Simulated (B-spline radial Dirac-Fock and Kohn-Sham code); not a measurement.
EELS cross sections of the Po M2 edge

System: the Po atom, configuration [Xe] 4f14 5d10 6s2 6p4. Model: the first Born approximation with generalised oscillator strengths from a Dirac-Hartree-Slater potential (longitudinal and transverse terms; continuum final states only, so no white lines or fine structure). Program: a B-spline atomic structure program. The edge is taken at 3854.0 eV (tabulated value).

Partial cross sections σ(β, Δ) in barn, integrated over a window Δ above the edge and up to the collection semi-angle β, for parallel illumination:

| E₀ (kV) | β (mrad) | Δ = 25 eV | Δ = 50 eV | Δ = 100 eV | Δ = 200 eV | Δ = 300 eV |
| --- | --- | --- | --- | --- | --- | --- |
| 60 | 10 | 0.164 | 0.337 | 0.672 | 1.29 | 1.84 |
| 60 | 50 | 2.38 | 5.00 | 10.0 | 19.4 | 28.0 |
| 60 | 100 | 4.86 | 10.5 | 21.2 | 41.3 | 59.7 |
| 100 | 5 | 0.0731 | 0.149 | 0.296 | 0.569 | 0.815 |
| 100 | 20 | 0.886 | 1.82 | 3.63 | 7.01 | 10.1 |
| 100 | 50 | 2.69 | 5.65 | 11.4 | 22.1 | 31.9 |
| 100 | 100 | 4.58 | 9.97 | 20.2 | 39.4 | 57.1 |
| 120 | 5 | 0.0891 | 0.181 | 0.360 | 0.692 | 0.992 |
| 120 | 10 | ? | ? | ? | ? | ? |
| 120 | 50 | 2.74 | 5.77 | 11.6 | 22.6 | 32.7 |
| 200 | 5 | 0.159 | 0.321 | 0.639 | 1.23 | 1.76 |
| 300 | 20 | 1.56 | 3.21 | 6.45 | 12.6 | 18.2 |
| 300 | 50 | 2.85 | 6.09 | 12.3 | 24.1 | 35.0 |
| 300 | 100 | 3.67 | 8.07 | 16.4 | 32.2 | 47.1 |

Problem. Give the row for 120 kV and 10 mrad.

Solution. 0.328 b for 25 eV, 0.668 b for 50 eV, 1.33 b for 100 eV, 2.56 b for 200 eV, 3.67 b for 300 eV.

Values without a named source are computed, but for edge energies of neutral atoms, which are taken from tables.
